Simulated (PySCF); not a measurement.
The PySCF input:
```python
from pyscf import gto, scf, dft, solvent

mol = gto.Mole()
mol.atom = '''
    Ge    0.089235   -0.094909    0.254493
    F    -0.992782    1.211913    0.346163
    F     1.341003    0.454142   -0.754747
    F    -0.726556   -1.263663   -0.670409
    H     0.549507   -0.584447    1.567165
'''
mol.basis = 'cc-pvdz'
mol.charge = 0
mol.spin = 0
mol.verbose = 3
mol.build()

mf = dft.RKS(mol)
mf.xc = 'pbe'
mf.kernel()
```

**Question.** Give the Mulliken (on the basis functions themselves) charges in atom order at the level PBE/cc-pVDZ (PySCF).

**Answer.** Ge1 0.92, F2 -0.29, F3 -0.29, F4 -0.29, H5 -0.05

**Question.** What is the computed nuclear repulsion energy (PBE/cc-pVDZ)?

**Answer.** 333.7494 Eh

**Question.** What number of basis functions does PBE/cc-pVDZ give?

**Answer.** 74
